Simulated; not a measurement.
In(NH3)Me3 (C₃H₁₂InN). The state is a singlet with charge 0. Geometry PBE0-D4/def2-SVP, basis def2-TZVP.

```tsv
run	HOMO (eV)	LUMO (eV)
A	-6.43	-0.16
B	-5.92	-0.03
C	-7.74	0.55
D	-5.48	-0.25
E	-9.13	2.12
F	-5.27	-0.95
```

In the def2 sets In takes a core potential; there is no spin–orbit coupling.

Question: The runs used CAM-B3LYP, HF, PBE, PBE0, r2SCAN, r2SCANh. Estimate which is which.

Answer: A PBE0 (25 % exact exchange); B r2SCANh (10 % exact exchange); C CAM-B3LYP (range-separated); D r2SCAN (0 % exact exchange); E HF (100 % exact exchange); F PBE (0 % exact exchange). Exact exchange lowers occupied and raises empty levels; among semilocal functionals meta-GGAs tend to open the gap a little, and such runs are hard to tell apart. The gap grows from 4.33 eV (PBE) to 11.25 eV (HF).

Run times: 6 timed runs behind this (inputs of 17 atoms) took 2.2 to 6 s of wall time each (median 4 s), on 4 threads of Arm Neoverse V2. Of these: PBE0-D4/def2-TZVP single point, 3.8 s. The hosts were shared, and the program was a development build.
